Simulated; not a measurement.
Values are calculated unless marked as measured or tabulated.
All-electron atom: Ra II in [Hg] 6p4 7s1 7p2 (not the ground configuration).

Code: a radial shooting solver on a logarithmic mesh with Libxc functionals. Model: Dirac Kohn-Sham, PBE, spin-unpolarised, spherical densities, finite nucleus; open shells fill j = l - 1/2 first; Fermi nuclear charge, rms radius 5.7211 fm.

Energy parts (eV):
part                       energy
total                  -681297.26
kinetic                 815218.49
electron-nucleus      -1740337.08
Hartree                 255819.80
exchange-correlation    -11998.48

Orbitals (lengths in bohr, moments of r in powers of bohr; <r^-3> diverges for s and p1/2; r(max) is where P^2 peaks; r(90%) holds 90 % of the orbital's charge):
[
 {"orbital": "1s1/2", "occ.": "2", "eigenvalue (eV)": "-103916.0", "r(max)": "0.008784", "<r^-3>": "-", "r(90%)": "0.0269", "<r>": "0.01457", "small-component weight": "1.15e-01"},
 {"orbital": "2s1/2", "occ.": "2", "eigenvalue (eV)": "-19092.27", "r(max)": "0.05190", "<r^-3>": "-", "r(90%)": "0.0954", "<r>": "0.06046", "small-component weight": "2.68e-02"},
 {"orbital": "2p1/2", "occ.": "2", "eigenvalue (eV)": "-18397.44", "r(max)": "0.03743", "<r^-3>": "-", "r(90%)": "0.0829", "<r>": "0.04921", "small-component weight": "2.70e-02"},
 {"orbital": "2p3/2", "occ.": "4", "eigenvalue (eV)": "-15322.48", "r(max)": "0.04586", "<r^-3>": "30080", "r(90%)": "0.0957", "<r>": "0.05890", "small-component weight": "2.32e-02"},
 {"orbital": "3s1/2", "occ.": "2", "eigenvalue (eV)": "-4746.873", "r(max)": "0.1462", "<r^-3>": "-", "r(90%)": "0.232", "<r>": "0.1572", "small-component weight": "9.14e-03"},
 {"orbital": "3p1/2", "occ.": "2", "eigenvalue (eV)": "-4428.322", "r(max)": "0.1357", "<r^-3>": "-", "r(90%)": "0.224", "<r>": "0.1480", "small-component weight": "9.10e-03"},
 {"orbital": "3p3/2", "occ.": "4", "eigenvalue (eV)": "-3728.394", "r(max)": "0.1525", "<r^-3>": "7319", "r(90%)": "0.248", "<r>": "0.1655", "small-component weight": "8.00e-03"},
 {"orbital": "3d3/2", "occ.": "4", "eigenvalue (eV)": "-3210.515", "r(max)": "0.1177", "<r^-3>": "1296", "r(90%)": "0.223", "<r>": "0.1431", "small-component weight": "7.89e-03"},
 {"orbital": "3d5/2", "occ.": "6", "eigenvalue (eV)": "-3065.346", "r(max)": "0.1223", "<r^-3>": "1022", "r(90%)": "0.229", "<r>": "0.1484", "small-component weight": "7.60e-03"},
 {"orbital": "4s1/2", "occ.": "2", "eigenvalue (eV)": "-1176.079", "r(max)": "0.3265", "<r^-3>": "-", "r(90%)": "0.493", "<r>": "0.3438", "small-component weight": "3.25e-03"},
 {"orbital": "4p1/2", "occ.": "2", "eigenvalue (eV)": "-1033.995", "r(max)": "0.3229", "<r^-3>": "-", "r(90%)": "0.497", "<r>": "0.3429", "small-component weight": "3.16e-03"},
 {"orbital": "4p3/2", "occ.": "4", "eigenvalue (eV)": "-855.8129", "r(max)": "0.3561", "<r^-3>": "1879", "r(90%)": "0.547", "<r>": "0.3785", "small-component weight": "2.73e-03"},
 {"orbital": "4d3/2", "occ.": "4", "eigenvalue (eV)": "-625.7654", "r(max)": "0.3450", "<r^-3>": "308.3", "r(90%)": "0.561", "<r>": "0.3778", "small-component weight": "2.52e-03"},
 {"orbital": "4d5/2", "occ.": "6", "eigenvalue (eV)": "-592.6588", "r(max)": "0.3547", "<r^-3>": "237.0", "r(90%)": "0.576", "<r>": "0.3888", "small-component weight": "2.42e-03"},
 {"orbital": "4f5/2", "occ.": "6", "eigenvalue (eV)": "-291.5655", "r(max)": "0.3059", "<r^-3>": "56.31", "r(90%)": "0.602", "<r>": "0.3850", "small-component weight": "2.07e-03"},
 {"orbital": "4f7/2", "occ.": "8", "eigenvalue (eV)": "-283.3333", "r(max)": "0.3103", "<r^-3>": "52.98", "r(90%)": "0.610", "<r>": "0.3906", "small-component weight": "2.03e-03"},
 {"orbital": "5s1/2", "occ.": "2", "eigenvalue (eV)": "-256.6047", "r(max)": "0.6900", "<r^-3>": "-", "r(90%)": "1.04", "<r>": "0.7325", "small-component weight": "9.83e-04"},
 {"orbital": "5p1/2", "occ.": "2", "eigenvalue (eV)": "-203.6844", "r(max)": "0.7142", "<r^-3>": "-", "r(90%)": "1.10", "<r>": "0.7679", "small-component weight": "8.93e-04"},
 {"orbital": "5p3/2", "occ.": "4", "eigenvalue (eV)": "-164.5794", "r(max)": "0.7867", "<r^-3>": "409.8", "r(90%)": "1.21", "<r>": "0.8489", "small-component weight": "7.53e-04"},
 {"orbital": "5d3/2", "occ.": "4", "eigenvalue (eV)": "-87.5140", "r(max)": "0.8673", "<r^-3>": "52.90", "r(90%)": "1.43", "<r>": "0.9762", "small-component weight": "5.69e-04"},
 {"orbital": "5d5/2", "occ.": "6", "eigenvalue (eV)": "-81.9368", "r(max)": "0.8924", "<r^-3>": "40.08", "r(90%)": "1.47", "<r>": "1.006", "small-component weight": "5.39e-04"},
 {"orbital": "6s1/2", "occ.": "2", "eigenvalue (eV)": "-48.7161", "r(max)": "1.506", "<r^-3>": "-", "r(90%)": "2.32", "<r>": "1.639", "small-component weight": "2.30e-04"},
 {"orbital": "6p1/2", "occ.": "2", "eigenvalue (eV)": "-34.0217", "r(max)": "1.656", "<r^-3>": "-", "r(90%)": "2.63", "<r>": "1.836", "small-component weight": "1.83e-04"},
 {"orbital": "6p3/2", "occ.": "2", "eigenvalue (eV)": "-27.6106", "r(max)": "1.840", "<r^-3>": "66.19", "r(90%)": "2.94", "<r>": "2.049", "small-component weight": "1.49e-04"},
 {"orbital": "7s1/2", "occ.": "1", "eigenvalue (eV)": "-10.9307", "r(max)": "3.535", "<r^-3>": "-", "r(90%)": "5.41", "<r>": "3.836", "small-component weight": "4.55e-05"},
 {"orbital": "7p1/2", "occ.": "2", "eigenvalue (eV)": "-7.6141", "r(max)": "4.114", "<r^-3>": "-", "r(90%)": "6.36", "<r>": "4.490", "small-component weight": "3.36e-05"},
 {"orbital": "7p3/2", "occ.": "0", "eigenvalue (eV)": "-6.5982", "r(max)": "4.504", "<r^-3>": "10.94", "r(90%)": "6.95", "<r>": "4.904", "small-component weight": "2.94e-05"}
]

The highest occupied level is 7p1/2 at -7.614 eV. The density falls to 0.001 e/bohr^3 at r = 5.71 bohr.

The run behind this took 0.25 s on one thread (processor not recorded).
